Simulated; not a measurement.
Np2+, 91 electrons, occupied as [Hg] 5f5 6p5.75 6f0.25 (fractional occupations, a model configuration).

Calculated with a radial shooting solver on a logarithmic mesh with Libxc functionals: Dirac Kohn-Sham, OLYP, spin-unpolarised, spherical densities, finite nucleus; open shells fill j = l - 1/2 first; Fermi nuclear charge, rms radius 5.7436 fm.

Energy parts (eV):
part                       energy
total                  -785551.48
kinetic                 966126.95
electron-nucleus      -2029927.80
Hartree                 291787.18
exchange-correlation    -13537.82

Orbitals (lengths in bohr, moments of r in powers of bohr; <r^-3> diverges for s and p1/2):
orbital,occ.,eigenvalue (eV),<r>,<r^2>,<r^4>,<r^-3>,small-component weight
1s1/2,2,-118735.2,0.01344,0.0002543,1.854e-07,-,1.30e-01
2s1/2,2,-22287.06,0.05562,0.003737,0.00002500,-,3.08e-02
2p1/2,2,-21523.74,0.04494,0.002566,0.00001422,-,3.10e-02
2p3/2,4,-17486.15,0.05530,0.003728,0.00002733,36750,2.61e-02
3s1/2,2,-5656.114,0.1448,0.02417,0.0008881,-,1.06e-02
3p1/2,2,-5303.538,0.1359,0.02167,0.0007502,-,1.06e-02
3p3/2,4,-4370.348,0.1545,0.02777,0.001207,9159,9.13e-03
3d3/2,4,-3805.711,0.1331,0.02080,0.0007614,1634,9.03e-03
3d5/2,6,-3617.202,0.1386,0.02242,0.0008721,1249,8.67e-03
4s1/2,2,-1458.897,0.3145,0.1118,0.01792,-,3.87e-03
4p1/2,2,-1298.479,0.3125,0.1113,0.01816,-,3.77e-03
4p3/2,4,-1053.598,0.3492,0.1385,0.02797,2432,3.21e-03
4d3/2,4,-796.4372,0.3454,0.1375,0.02914,407.9,3.00e-03
4d5/2,6,-751.4694,0.3563,0.1461,0.03281,303.4,2.87e-03
4f5/2,6,-412.9342,0.3444,0.1388,0.03430,75.45,2.53e-03
4f7/2,8,-401.0886,0.3498,0.1430,0.03634,70.51,2.47e-03
5s1/2,2,-334.1865,0.6537,0.4778,0.3202,-,1.26e-03
5p1/2,2,-271.1900,0.6789,0.5178,0.3828,-,1.16e-03
5p3/2,4,-212.4561,0.7585,0.6459,0.5969,580.5,9.66e-04
5d3/2,4,-119.8785,0.8482,0.8176,1.013,80.54,7.69e-04
5d5/2,6,-111.1665,0.8766,0.8735,1.159,58.97,7.26e-04
5f5/2,5,-16.1191,1.419,2.507,14.42,6.221,3.14e-04
5f7/2,0,-15.2023,1.466,2.692,16.94,5.605,2.97e-04
6s1/2,2,-61.4185,1.450,2.349,7.914,-,2.99e-04
6p1/2,2,-43.3276,1.619,2.945,12.85,-,2.38e-04
6p3/2,3.75,-33.9528,1.855,3.870,22.41,88.73,1.82e-04
6d3/2,0,-14.4533,2.763,8.794,127.6,6.178,7.90e-05
6d5/2,0,-13.8030,2.887,9.588,150.5,4.349,7.19e-05
6f5/2,0.25,-5.0225,6.670,50.42,3920,0.2146,1.59e-05
6f7/2,0,-4.9894,6.736,51.44,4070,0.2184,1.65e-05
7s1/2,0,-15.3379,3.597,14.35,290.3,-,4.86e-05
7p1/2,0,-11.7355,4.191,19.45,532.7,-,3.56e-05
7p3/2,0,-10.4987,4.595,23.38,766.4,12.77,3.14e-05

The highest occupied level is 6f5/2 at -5.023 eV. The configuration is held as typed, so some empty levels lie below it. The electron density at the nucleus is 6.758e+06 e/bohr^3. The density falls to 0.001 e/bohr^3 at r = 3.81 bohr.

Run time: the run behind this took 0.27 s on one thread (processor not recorded).
